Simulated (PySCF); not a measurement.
Ga2(mu-H)2(H)4 (Ga2H6), SMILES [GaH3].[GaH3] (of the two monomers; the molecule is their bridged dimer), neutral, multiplicity 1. Geometry optimised at r2SCAN-D4/def2-TZVP. The isomer is the one that the SMILES or the coordinates give; other isomers of the formula were not compared.

Method: PySCF with r2SCAN-D4/def2-TZVP.

Harmonic wavenumbers (cm⁻¹): 209, 233, 424, 463, 480, 650, 674, 732, 760, 761, 1293, 1350, 1352, 1535, 2020, 2025, 2036, 2043. Rotational constants (GHz): 47.03, 2.027, 1.986; symmetry number 4.

Work out the zero-point energy and the ideal-gas rigid-rotor harmonic-oscillator thermochemistry at 298.15 K and 1 atm.

ZPE = ½ Σ hcν = ½ × 19040 cm⁻¹ = 27.22 kcal/mol. H − E(el) = 31.10 kcal/mol. Entropy in cal/(mol K): translation 40.84, rotation 22.19, vibration 7.81, total 70.83. G − E(el) = 9.98 kcal/mol. Cp = 20.14 cal/(mol K).
